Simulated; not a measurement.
Reaction (silylene formation by 1,1-elimination): `BO[SiH](C)Br` → `C[Si]Br` + `BO`

Calculated with an electronic-structure code (gas phase, PBE0-D4/def2-TZVP geometries, no zero-point term in ΔE). CCSD(T)/CBS adds triple-zeta CCSD(T) − MP2 to the extrapolated MP2 energy (def2 sets, frozen cores). This one scheme is used for every species. DFT in def2-TZVPP. For Br outer-core shells are correlated without core-valence functions, which leaves a few kJ/mol of doubt a bond. Scalar relativity is left out up to krypton. Each species was taken in one conformer, which may not be the lowest.

Question: Is it downhill or uphill in electronic energy at CCSD(T)/CBS, and by how much? (An estimate is asked.)

Answer: The calculation gave: Uphill: ΔE = +286.4 kJ/mol.

Question: What do these levels give: ωB97X-V, PBE, HF/def2-TZVPP, CCSD(T)/def2-TZVPP, HF/def2-QZVPP, MP2/def2-QZVPP? (An estimate is asked.)

Answer: Computed: ωB97X-V 295.8, PBE 254.6, HF/def2-TZVPP 290.6, CCSD(T)/def2-TZVPP 280.8, HF/def2-QZVPP 292.5, MP2/def2-QZVPP 302.5 kJ/mol.

Largest T1 diagnostic among the species: 0.014.

From PBE to PBE0 (25 % exact exchange), in def2-TZVPP and without D4, ΔE moves by +20.5 kJ/mol. The D4 term adds +15.3 kJ/mol with B3LYP and +8.5 kJ/mol with PBE0; it sums over pairs of atoms, weighted by their polarisabilities, and B3LYP, whose exchange is more repulsive, gets the larger term.

B3LYP here is the variant with VWN-RPA as its local correlation; programs differ in this.

Wall times of runs on species here (5 to 11 atoms): PBE0-D4/def2-TZVPP single point (3 runs), 0.65 to 3.2 s each on 2 to 4 threads; PBE0-D4/def2-TZVP relaxation (3 runs), 3.9 to 33 s each on 2 to 4 threads; CCSD(T)/def2-QZVPP single point, 37 s on 2 threads; PBE0-D4/def2-TZVP vibrational analysis (2 runs), 13 to 76 s each on 2 threads. The processor was Intel Xeon Platinum 8488C (where recorded). Some hosts were shared, and the program was a development build.
